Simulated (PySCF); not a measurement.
Compound: Au(SPMe3)Me, C4H12AuPS (singlet state).
Bonds: Au1–S2, Au1–C16, S2–P3, P3–C4, P3–C5, P3–C6. Hydrogens: H7, H8, H9 on C4; H10, H11, H12 on C5; H13, H14, H15 on C6; H17, H18, H19 on C16.

Method: PBE0-D3(BJ)/def2-SVP geometry optimisation, gas phase, def2 core potentials past Kr (PySCF 2.14.0); density fitting, grid level 1; the optimiser is geomeTRIC in internal coordinates, started from a GFN2-xTB structure with every atom displaced at random (about 0.03 Å).

Step 2: E = -28141.8443 eV
```
atom  x, y, z in Å  |  force x, y, z in eV/Å
Au1     0.9135    1.4538   -1.4259   -0.049   0.191  -0.342
S2      1.0760    1.8431    0.9722   -0.119  -0.216  -0.170
P3      0.0426    0.1144    1.0157    0.049  -0.137   0.673
C4      0.8804   -1.3479    0.3447    0.094   0.015  -0.298
C5     -0.1582   -0.3227    2.7798   -0.045   0.042  -0.062
C6     -1.6498    0.1234    0.3591    0.052   0.147   0.036
H7      0.4276   -2.2467    0.7824   -0.008  -0.115   0.069
H8      1.9443   -1.2768    0.6288   -0.149  -0.072  -0.102
H9      0.7860   -1.3843   -0.7565    0.118   0.098   0.258
H10    -0.7038   -1.2707    2.9131    0.043   0.048  -0.037
H11     0.8467   -0.4014    3.2187   -0.017  -0.024   0.027
H12    -0.6958    0.4872    3.2907   -0.018   0.035   0.017
H13    -1.6356    0.0803   -0.7363    0.041   0.027  -0.057
H14    -2.1269    1.0614    0.6726   -0.034   0.025  -0.004
H15    -2.2037   -0.7289    0.7727   -0.045  -0.103   0.018
C16     0.5951    1.0105   -3.3965    0.108   0.122  -0.214
H17    -0.4854    0.9228   -3.6142    0.083   0.012   0.022
H18     1.0810    0.0631   -3.6915   -0.024   0.062   0.026
H19     1.0032    1.8129   -4.0450   -0.079  -0.156   0.140
```

Step 3: E = -28141.9211 eV
```
atom  x, y, z in Å  |  force x, y, z in eV/Å
Au1     0.8841    1.4682   -1.5245   -0.026  -0.044  -0.103
S2      1.0365    1.8060    0.9038   -0.015  -0.120  -0.153
P3      0.0303    0.0811    1.0820   -0.282   0.044   0.251
C4      0.8364   -1.3771    0.3821    0.540  -0.108  -0.241
C5     -0.1523   -0.3137    2.8527    0.042  -0.009  -0.237
C6     -1.6622    0.1011    0.4076    0.204   0.066   0.168
H7      0.4185   -2.2967    0.8156   -0.087  -0.029  -0.029
H8      1.9139   -1.3170    0.6245   -0.211  -0.021   0.017
H9      0.7550   -1.3831   -0.7205   -0.089   0.060   0.247
H10    -0.6870   -1.2667    2.9825    0.015   0.023   0.033
H11     0.8586   -0.3857    3.2772   -0.031   0.005   0.095
H12    -0.7014    0.4969    3.3479    0.008   0.046   0.049
H13    -1.6005    0.0591   -0.6873   -0.033   0.008  -0.042
H14    -2.1384    1.0456    0.7026   -0.026   0.002   0.005
H15    -2.2287   -0.7508    0.8089   -0.048  -0.055  -0.047
C16     0.6318    1.0503   -3.5108    0.073   0.381   0.013
H17    -0.4436    0.9529   -3.7372    0.050  -0.039  -0.064
H18     1.1524    0.1293   -3.8151   -0.003  -0.025   0.002
H19     1.0337    1.8935   -4.1073   -0.078  -0.184   0.037
```

Step 4: E = -28141.9549 eV
```
atom  x, y, z in Å  |  force x, y, z in eV/Å
Au1     0.8648    1.4692   -1.6013   -0.037  -0.125   0.033
S2      1.0111    1.7645    0.8392    0.059  -0.009  -0.084
P3      0.0192    0.0522    1.1193   -0.295   0.018  -0.002
C4      0.8133   -1.4113    0.4125    0.462  -0.065  -0.065
C5     -0.1433   -0.2991    2.8951    0.060   0.017  -0.146
C6     -1.6764    0.0719    0.4561    0.169  -0.003   0.124
H7      0.4012   -2.3375    0.8392   -0.106   0.002  -0.068
H8      1.8914   -1.3576    0.6398   -0.118   0.002   0.065
H9      0.7247   -1.3921   -0.6851   -0.123   0.008   0.086
H10    -0.6743   -1.2501    3.0457   -0.007   0.003   0.036
H11     0.8661   -0.3609    3.3250   -0.019   0.015   0.062
H12    -0.6947    0.5204    3.3743    0.015   0.026   0.035
H13    -1.6077    0.0327   -0.6399   -0.048   0.014  -0.013
H14    -2.1528    1.0177    0.7473   -0.014  -0.006   0.017
H15    -2.2490   -0.7816    0.8483   -0.023  -0.024  -0.052
C16     0.6653    1.1035   -3.6006    0.041   0.280   0.084
H17    -0.4003    0.9924   -3.8580    0.009  -0.034  -0.067
H18     1.2089    0.1974   -3.9075    0.007  -0.045  -0.012
H19     1.0697    1.9619   -4.1649   -0.031  -0.074  -0.034
```

Step 5: E = -28141.9764 eV
```
atom  x, y, z in Å  |  force x, y, z in eV/Å
Au1     0.8492    1.4587   -1.6654   -0.048  -0.113   0.083
S2      0.9948    1.7200    0.7779    0.071   0.054  -0.036
P3      0.0075    0.0232    1.1384   -0.147  -0.049  -0.103
C4      0.7988   -1.4517    0.4412    0.152   0.011   0.101
C5     -0.1308   -0.2755    2.9211    0.044   0.052   0.012
C6     -1.6938    0.0339    0.5042    0.051  -0.038   0.009
H7      0.3695   -2.3753    0.8583   -0.072   0.020  -0.067
H8      1.8716   -1.4056    0.6745    0.009   0.001   0.059
H9      0.6990   -1.4173   -0.6511   -0.061  -0.022  -0.068
H10    -0.6611   -1.2200    3.1091   -0.017  -0.008   0.018
H11     0.8764   -0.3219    3.3585    0.002   0.009  -0.002
H12    -0.6788    0.5585    3.3819    0.012  -0.001   0.001
H13    -1.6433    0.0026   -0.5943   -0.026   0.024   0.011
H14    -2.1726    0.9761    0.8044   -0.003  -0.012   0.025
H15    -2.2643   -0.8253    0.8897    0.014   0.002  -0.027
C16     0.6988    1.1657   -3.6785    0.016   0.059   0.069
H17    -0.3541    1.0454   -3.9789   -0.019  -0.009  -0.028
H18     1.2579    0.2694   -3.9904    0.005  -0.022  -0.013
H19     1.1124    2.0325   -4.2159    0.017   0.043  -0.044
```

Problem. Estimate the geometry and energy of step 6. (The exact step hangs on the optimiser's Hessian estimate; all steps are aligned on step 5, rigid shifts and turns removed.)

Solution. E = -28141.9852 eV, largest force 0.124 eV/Å
```
atom  x, y, z in Å  |  force x, y, z in eV/Å
Au1     0.8398    1.4439   -1.6923   -0.036  -0.061   0.073
S2      0.9907    1.6948    0.7460    0.034   0.037  -0.019
P3      0.0002    0.0064    1.1396   -0.006  -0.044  -0.077
C4      0.7919   -1.4779    0.4587   -0.048   0.041   0.107
C5     -0.1207   -0.2549    2.9287    0.015   0.049   0.067
C6     -1.7041    0.0070    0.5242   -0.027  -0.028  -0.044
H7      0.3365   -2.3932    0.8663   -0.028   0.010  -0.037
H8      1.8593   -1.4423    0.7104    0.047  -0.012   0.031
H9      0.6927   -1.4435   -0.6335    0.010  -0.014  -0.082
H10    -0.6512   -1.1930    3.1475   -0.010  -0.005   0.004
H11     0.8883   -0.2895    3.3632    0.011  -0.002  -0.030
H12    -0.6628    0.5909    3.3758    0.005  -0.008  -0.013
H13    -1.6719   -0.0137   -0.5753    0.003   0.025   0.013
H14    -2.1875    0.9425    0.8383   -0.002  -0.014   0.026
H15    -2.2658   -0.8598    0.9053    0.022   0.003  -0.006
C16     0.7155    1.2028   -3.7128    0.002  -0.048   0.007
H17    -0.3303    1.0844   -4.0396   -0.016   0.006   0.002
H18     1.2791    0.3114   -4.0346    0.001   0.004  -0.009
H19     1.1376    2.0771   -4.2313    0.024   0.060  -0.013
```

The energy changes by -0.0088 eV. The first-order estimate −F·Δx gives -0.0130 eV and the mean of the old and new forces, exact on a quadratic surface, -0.0091 eV. The step makes an angle of 80° with the force vector and moves no atom by more than 0.076 Å.

The cost below is that of the whole optimisation. The run took 4.7 min of wall time on Arm Neoverse V2, one thread, shared host, and the process peaked at 0.85 GiB of memory.
